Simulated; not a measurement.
A geometry optimisation of CH3BGaO+ with B3LYP-D3(BJ)/def2-SVP

The starting geometry of this gas-phase singlet was optimised with r2SCAN-D4.

```xyz
7

C    -0.6571    2.7974   -1.0053
B    -0.5912    2.1194    0.3520
Ga    0.6847    1.3543   -1.2632
O    -0.0002    1.1878    0.9060
H    -0.2570    3.8202   -1.0847
H    -1.5821    2.6778   -1.5907
H     1.7244    0.2896   -1.5859
```

Predict what becomes of its bonds when it is optimised with B3LYP-D3(BJ)/def2-SVP.

A bond breaks, giving a structure given below by its coordinates. Distances that change by over a tenth: Ga3–O4 (2.28 → 3.78 Å). Contacts that open: B2–Ga3 (2.20 → 2.84 Å).

The energy falls by 0.21 eV over 16 steps:

| step | E − E(last) (eV) |
| --- | --- |
| 1 | 0.212 |
| 3 | 0.196 |
| 4 | 0.189 |
| 6 | 0.166 |
| 8 | 0.131 |
| 9 | 0.077 |
| 11 | 0.006 |
| 13 | 0.001 |
| 14 | 0.000 |
| 16 | 0.000 |

Final geometry (Å):

```yaml
atoms:
  - { symbol: C, position_ang: [-0.4691, 2.5419, -0.9217] }
  - { symbol: B, position_ang: [-0.6833, 2.1364, 0.5539] }
  - { symbol: Ga, position_ang: [0.8437, 1.3727, -1.7212] }
  - { symbol: O, position_ang: [-0.7644, 1.7314, 1.6796] }
  - { symbol: H, position_ang: [-0.0934, 3.5781, -1.0074] }
  - { symbol: H, position_ang: [-1.4023, 2.4505, -1.5074] }
  - { symbol: H, position_ang: [1.8903, 0.4356, -2.3474] }
```

Frequencies at the end are all real (lowest 88 cm⁻¹). Run with an electronic-structure code, 23 s on 2 threads of Arm Neoverse V2, on a shared host.
